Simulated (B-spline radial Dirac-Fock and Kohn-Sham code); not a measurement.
**Diagram lines of Db⁶²⁺**

System: the Db⁶²⁺ ion in the configuration 1s2 2s2 2p6 3s2 3p6 3d10 4s2 4p6 4d7 (predicted ground configuration).

Input file task.json (cfg lists n, l and occupation; rrms is the nuclear radius in fm):

```json
{"items": [{
  "Z": 105,
  "q": 62,
  "cfg": [[1, 0, 2], [2, 0, 2], [2, 1, 6], [3, 0, 2], [3, 1, 6], [3, 2, 10], [4, 0, 2], [4, 1, 6], [4, 2, 7]],
  "A": 268,
  "rrms": 5.9599,
  "do": ["binding"]
}]}
```

Command: `python xray_run.py task.json out`

Level of theory: Dirac-Fock energy differences between relaxed states, corrected for Breit and QED terms; a radial finite-basis atomic code. A line energy is the difference of two single-hole energies; the list is a selection of electric-dipole transitions between resolved j subshells. No correlation.

```
 line  energy (keV)  wavelength (Å)
 K-N3       159.692        0.077639
 K-N2       159.086        0.077935
 K-M3       154.679        0.080156
 K-M2       152.839        0.081121
 K-L3       137.348        0.090270
 K-L2       129.867        0.095470
L1-N3        30.840         0.40203
L1-N2        30.233         0.41009
L2-N1        29.003         0.42749
L1-M3        25.827         0.48006
L1-M2        23.987         0.51688
L2-M1        22.515         0.55067
L3-N1        21.522         0.57608
L3-M5        18.347         0.67578
L3-M1        15.034         0.82469
M5-N3        3.9969          3.1020
```

Values without a named source are computed, but for edge energies of neutral atoms, which are taken from tables.
